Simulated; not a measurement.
Program: an electronic-structure code. Geometries: PBE0-D4/def2-TZVP. ΔE: electronic, gas phase. CBS: MP2 limit from def2 TZ/QZ plus the TZ coupled-cluster correction, frozen cores. This one scheme is used for every species. Functionals use def2-TZVPP. B3LYP here is the variant with VWN-RPA as its local correlation; programs differ in this. Each species was taken in one conformer, which may not be the lowest.

Reaction (formal exchange of groups at the Al–O bond): `C[O][Al]([NH2])[SH]` + `NCCO` → `[NH2][Al]([NH2])[SH]` + `COCCO`

| level | ΔE (kJ/mol) | difference from CCSD(T)/CBS |
| --- | --- | --- |
| PBE-D4 | 34.0 | -2.2 |
| r2SCAN-D4 | 34.1 | -2.1 |
| PBE0-D4 | 35.3 | -0.9 |
| B3LYP-D4 | 37.0 | 0.8 |
| ωB97X-V | 34.8 | -1.4 |
| ωB97M-V | 34.9 | -1.3 |
| B2PLYP | 37.1 | 0.9 |
| PBE | 33.8 | -2.4 |
| r2SCAN | 34.1 | -2.1 |
| PBE0 | 35.1 | -1.1 |
| B3LYP | 36.5 | 0.3 |
| HF/def2-TZVPP | 38.3 | 2.1 |
| MP2/def2-TZVPP | 37.9 | 1.7 |
| SCS-MP2/def2-TZVPP | 38.2 | 2.0 |
| CCSD/def2-TZVPP | 36.9 | 0.7 |
| CCSD(T)/def2-TZVPP | 35.9 | -0.3 |
| HF/def2-QZVPP | 38.6 | 2.4 |
| MP2/def2-QZVPP | 38.1 | 1.9 |
| SCS-MP2/def2-QZVPP | 38.4 | 2.2 |
| HF/CBS(def2) | 38.6 | 2.4 |
| MP2/CBS(def2) | 38.2 | 2.0 |
| CCSD/CBS(def2) | 37.2 | 1.0 |
| CCSD(T)/CBS | 36.2 | 0 |

Largest T1 diagnostic among the species: 0.011.

CCSD(T)/CBS has its own doubt, a few kJ/mol and more with outer-core shells, so smaller differences from it don't rank the levels.

Wall-clock times of runs on species here (9 to 13 atoms): PBE-D4/def2-TZVPP single point (4 runs), 1.4 to 7.5 s each; PBE0-D4/def2-TZVP vibrational analysis (3 runs), 61 s to 4.9 min each. They ran on 2 to 4 threads of various AMD EPYC and Arm Neoverse processors (where recorded). Some hosts were shared, and the program was a development build.
